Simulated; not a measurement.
Program: an electronic-structure code.

input.yaml

```yaml
crystal:
  periodic: [false, false, false]
  atoms:
    - { symbol: Si, position_ang: [0.109479, -0.147092, -0.09547] }
    - { symbol: Cl, position_ang: [0.232817, -0.373825, 2.051819] }
    - { symbol: Si, position_ang: [2.187585, 0.169235, -0.927041] }
    - { symbol: H, position_ang: [3.13828, -0.618228, -0.16819] }
    - { symbol: H, position_ang: [2.279069, -0.402992, -2.240621] }
    - { symbol: H, position_ang: [2.518203, 1.551408, -0.748372] }
    - { symbol: "N", position_ang: [-0.928195, 1.302728, -0.481365] }
    - { symbol: H, position_ang: [-1.944082, 1.083068, -0.314162] }
    - { symbol: H, position_ang: [-0.581212, 2.142705, 0.024704] }
    - { symbol: Si, position_ang: [-1.198453, -1.741868, -0.876908] }
    - { symbol: H, position_ang: [-2.525908, -1.374283, -0.509508] }
    - { symbol: H, position_ang: [-0.97706, -1.604502, -2.270517] }
    - { symbol: H, position_ang: [-0.885297, -3.08322, -0.50108] }
basis:
  gaussian: { orbitals: STO-3G }
hamiltonian:
  xc: b3lyp
  dispersion: d4
md:
  timestep: 0.5
  n_steps: 25
  ensemble: nvt_langevin
  temperature: 300.0
  initial_velocities: maxwell_boltzmann
  seed: 210683
  friction: 0.02
  temperature_schedule: [{ n_steps: 500, end_temperature: 100.0 }]
```

Run as:

```bash
$ dft run input.yaml --threads 1 --pin off --max-ram 2048MiB --backend cpu --events-out ev --progress --plain --runs-dir out
```

What does the program answer?

The input was rejected before any iteration.

```
Error: invalid value for `md.temperature_schedule`: takes 500 steps (the sum of its n_steps), more than the run's md.n_steps: 25 — raise that, or shorten the schedule
```

Run time: the B3LYP-D4/STO-3G dynamics run behind this (13 atoms in its input) lasted 0.03 s of wall time on one thread of Arm Neoverse V1. The host was shared with other jobs. The program was a development build.
